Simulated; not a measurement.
Species: Pa. Configuration: [Rn] 5f2 7s2 7d1 (not the ground configuration). Method: Dirac Kohn-Sham, PBE, spin-unpolarised, spherical densities, finite nucleus; open shells fill j = l - 1/2 first; Fermi nuclear charge, rms radius 5.6995 fm; computed with a radial shooting solver on a logarithmic mesh with Libxc functionals.

Spin-orbit splittings of the eigenvalues, e(l+1/2) - e(l-1/2), with zeta = 2 splitting/(2l+1) and mean radii in bohr:

[
 {"shell": "2p", "occ.": "6", "splitting (eV)": "3625", "zeta (eV)": "2417", "<r> j=l-1/2": "0.04661", "<r> j=l+1/2": "0.05669"},
 {"shell": "3p", "occ.": "6", "splitting (eV)": "832.7", "zeta (eV)": "555.1", "<r> j=l-1/2": "0.1406", "<r> j=l+1/2": "0.1588"},
 {"shell": "3d", "occ.": "10", "splitting (eV)": "170.0", "zeta (eV)": "67.99", "<r> j=l-1/2": "0.1370", "<r> j=l+1/2": "0.1424"},
 {"shell": "4p", "occ.": "6", "splitting (eV)": "215.8", "zeta (eV)": "143.9", "<r> j=l-1/2": "0.3242", "<r> j=l+1/2": "0.3605"},
 {"shell": "4d", "occ.": "10", "splitting (eV)": "39.83", "zeta (eV)": "15.93", "<r> j=l-1/2": "0.3579", "<r> j=l+1/2": "0.3688"},
 {"shell": "4f", "occ.": "14", "splitting (eV)": "10.27", "zeta (eV)": "2.933", "<r> j=l-1/2": "0.3597", "<r> j=l+1/2": "0.3651"},
 {"shell": "5p", "occ.": "6", "splitting (eV)": "50.18", "zeta (eV)": "33.45", "<r> j=l-1/2": "0.7118", "<r> j=l+1/2": "0.7911"},
 {"shell": "5d", "occ.": "10", "splitting (eV)": "7.397", "zeta (eV)": "2.959", "<r> j=l-1/2": "0.8918", "<r> j=l+1/2": "0.9203"},
 {"shell": "5f", "occ.": "2", "splitting (eV)": "0.7148", "zeta (eV)": "0.2042", "<r> j=l-1/2": "1.542", "<r> j=l+1/2": "1.591"},
 {"shell": "6p", "occ.": "6", "splitting (eV)": "8.230", "zeta (eV)": "5.486", "<r> j=l-1/2": "1.691", "<r> j=l+1/2": "1.920"},
 {"shell": "7d", "occ.": "1", "splitting (eV)": "0.02670", "zeta (eV)": "0.01068", "<r> j=l-1/2": "11.22", "<r> j=l+1/2": "11.48"}
]

Run time: the calculation behind this took 0.24 s on one thread (processor not recorded).
